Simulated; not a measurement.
Pa3+, 88 electrons, occupied as [Xe] 4f14 5d10 5f2 6s1.5 6p6 6d0.5 (fractional occupations, a model configuration). All-electron calculation, scalar-relativistic Kohn-Sham, BLYP, spin-polarised, spherical densities, point nucleus; open shells are filled with parallel spins first (spin-orbit coupling, left out, can overturn this in heavy ions). Program: a radial shooting solver on a logarithmic mesh with Libxc functionals.

Unscreened Slater integrals over Kohn-Sham orbitals (cm^-1). They are taken over the spin-up orbitals.

integral,value
"F0(6d,6d)",77251
"F2(6d,6d)",41883
"F4(6d,6d)",28303
"F0(6d,5f)",91993
"F2(6d,5f)",34776
"F4(6d,5f)",19677
"G1(6d,5f)",22974
"G3(6d,5f)",17100
"G5(6d,5f)",12867
"F0(6d,6p)",88269
"F2(6d,6p)",43062
"G1(6d,6p)",46763
"G3(6d,6p)",29645
"F0(6d,6s)",92113
"G2(6d,6s)",23442
"F0(5f,5f)",137260
"F2(5f,5f)",67897
"F4(5f,5f)",43971
"F6(5f,5f)",32120
"F0(5f,6p)",118790
"F2(5f,6p)",56079
"G2(5f,6p)",41159
"G4(5f,6p)",29893
"F0(5f,6s)",133630
"G3(5f,6s)",45765
"F0(6p,6p)",109230
"F2(6p,6p)",60002
"F0(6p,6s)",118540
"G1(6p,6s)",74531
"F0(6s,6s)",132090

Derived for the open shells (J is the average intra-shell exchange parameter used in DFT+U). 5f: F4/F2 = 0.648, F6/F2 = 0.473, J = (286 F2 + 195 F4 + 250 F6)/6435 = 5598 cm^-1. 6d: Racah B = F2/49 - 5 F4/441 = 533.9 cm^-1, C = 35 F4/441 = 2246 cm^-1, C/B = 4.21, F4/F2 = 0.676, J = (F2 + F4)/14 = 5013 cm^-1.

Timing: the run behind this needed 0.5 s of wall time on one thread (processor not recorded).
